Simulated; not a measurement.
The numbers below are computed, except where a source is named.
All-electron atom: Cm XXXIII in [Kr] 4d10 4f14 5s2 5p2.

Code: a radial shooting solver on a logarithmic mesh with Libxc functionals. Model: scalar-relativistic Kohn-Sham, PBE, spin-unpolarised, spherical densities, point nucleus.

Energy parts (hartree):
| part | energy |
|---|---|
| total | -30763.3573 |
| kinetic | 37046.7074 |
| electron-nucleus | -76329.7918 |
| Hartree | 8991.8532 |
| exchange-correlation | -472.1261 |

Orbitals (lengths in bohr, moments of r in powers of bohr; <r^-3> diverges for s and p1/2):
orbital,occ.,eigenvalue (hartree),<r^4>,<r^-3>
1s,2,-4775.896,1.547e-07,-
2s,2,-936.4684,0.00002072,-
2p,6,-771.2864,0.00001981,57160
3s,2,-265.2490,0.0007261,-
3p,6,-219.8559,0.0008969,14150
3d,10,-183.4248,0.0006938,1510
4s,2,-93.73574,0.01392,-
4p,6,-78.78675,0.01943,3892
4d,10,-64.80735,0.02317,386.2
4f,14,-50.43984,0.02243,89.89
5s,2,-44.30188,0.1754,-
5p,2,-38.82240,0.2477,1263

The highest occupied level is 5p at -1056.4 eV. For comparison, the ionisation energy in NIST's Atomic Spectra Database is 1140 eV (theoretical). In exact Kohn-Sham theory the highest level is minus the ionisation energy, but local and semilocal functionals leave it too shallow, through self-interaction and a potential that decays too fast; potentials with the right tail come closer.

Beside tabulated values, note that spin-unpolarised runs miss the spin-polarisation part of the exchange energy of open shells, and scalar-relativistic runs lack spin-orbit coupling.

Cost: the run behind this took 0.19 s of wall time on one thread (processor not recorded).
